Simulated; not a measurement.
mer-VBr3(THF)3 (C12H24Br3O3V), relaxed as a triplet with UKS PBE-D4/def2-SVP, starting from the GFN2-xTB geometry. Force threshold 0.03 eV/Å.

Single mean-field runs in def2-SVP are fitted with def2-universal-jkfit.

Start:

Cartesian coordinates in Å:
```
Br 1.615 -1.069 -1.535
Br -2.012 0.487 1.297
Br -1.672 -2.288 -0.911
C 1.358 1.246 1.749
C 2.334 2.419 1.683
C 1.711 3.269 0.578
C 1.210 2.192 -0.379
C -2.491 1.230 -1.924
C -2.698 1.855 -3.296
C -1.981 0.846 -4.190
C -0.856 0.323 -3.287
C 1.312 -2.860 1.275
C 1.459 -3.563 2.618
C 0.019 -3.527 3.127
C -0.528 -2.227 2.523
O 0.832 1.093 0.437
O -1.149 0.750 -1.949
O 0.412 -1.786 1.533
V -0.352 -0.505 -0.199
H 1.837 0.307 2.050
H 0.524 1.461 2.434
H 2.413 2.940 2.634
H 3.325 2.074 1.381
H 0.873 3.846 0.972
H 2.419 3.945 0.105
H 0.342 2.509 -0.967
H 2.008 1.865 -1.063
H -2.584 1.939 -1.099
H -3.188 0.394 -1.767
H -3.750 1.974 -3.541
H -2.209 2.830 -3.342
H -2.657 0.034 -4.456
H -1.594 1.290 -5.104
H -0.793 -0.770 -3.328
H 0.121 0.743 -3.553
H 2.245 -2.441 0.895
H 0.885 -3.541 0.523
H 1.852 -4.571 2.516
H 2.116 -2.988 3.273
H -0.537 -4.383 2.743
H -0.046 -3.528 4.212
H -1.511 -2.388 2.065
H -0.614 -1.426 3.266
```

```csv
step,energy (eV),largest force component (eV/Å),SCF passes
1,-254706.1607,1.052,43
2,-254706.4755,0.794,31
3,-254706.5309,0.247,31
4,-254706.5455,0.081,28
5,-254706.5497,0.027,27
6,-254706.5566,0.107,26
7,-254706.5599,0.225,30
8,-254706.5670,0.125,27
9,-254706.5720,0.052,27
10,-254706.5767,0.064,25
11,-254706.5780,0.105,26
12,-254706.5801,0.054,31
13,-254706.5810,0.008,30
14,-254706.5814,0.009,25
15,-254706.5816,0.007,24
```

Force components are those of the run's own axes.

End:

```csv
atom,x (Å),y (Å),z (Å)
Br1,1.6638,-1.0649,-1.5645
Br2,-2.0743,0.4977,1.3374
Br3,-1.7480,-2.4024,-0.9599
C4,1.1993,1.3274,1.8162
C5,2.2720,2.4086,1.7323
C6,1.8104,3.2249,0.5160
C7,1.3247,2.1342,-0.4326
C8,-2.3409,1.4239,-1.7892
C9,-2.6153,1.8318,-3.2292
C10,-2.1575,0.5820,-3.9899
C11,-0.8950,0.1818,-3.2359
C12,1.4845,-2.6037,1.3165
C13,1.4449,-3.4437,2.5846
C14,-0.0643,-3.6377,2.7716
C15,-0.6207,-2.2675,2.4033
O16,0.8014,1.0985,0.4391
O17,-1.1089,0.6407,-1.8559
O18,0.3282,-1.7167,1.4253
V19,-0.3848,-0.5305,-0.2122
H20,1.5466,0.3624,2.2335
H21,0.2933,1.6481,2.3761
H22,2.3403,3.0048,2.6631
H23,3.2676,1.9572,1.5387
H24,0.9740,3.8983,0.7978
H25,2.6137,3.8429,0.0693
H26,0.5111,2.4433,-1.1167
H27,2.1409,1.6813,-1.0376
H28,-2.1703,2.2579,-1.0827
H29,-3.1450,0.7805,-1.3746
H30,-3.6811,2.0856,-3.3918
H31,-2.0042,2.7143,-3.5152
H32,-2.9202,-0.2195,-3.9034
H33,-1.9628,0.7593,-5.0658
H34,-0.7127,-0.9078,-3.2080
H35,0.0178,0.6880,-3.6124
H36,2.3830,-1.9700,1.1935
H37,1.3702,-3.2205,0.4006
H38,2.0044,-4.3928,2.4706
H39,1.8810,-2.8883,3.4423
H40,-0.4425,-4.4032,2.0624
H41,-0.3526,-3.9436,3.7964
H42,-1.6187,-2.2984,1.9298
H43,-0.6533,-1.5643,3.2610
```

By distances, no bond broke or formed. The bond that changes most is O17–V19, from 2.30 to 2.14 Å (atoms count from 1).

The force fell under the threshold at step 5, but the optimiser went on and released 0.032 eV more. No frequencies were taken in this run, so the end may be a saddle point.

Run time 44 s (4 threads of AMD EPYC 7R13 on a shared host and a share (37 GiB) of an NVIDIA H100 80GB HBM3), peak host memory 0.97 GiB.
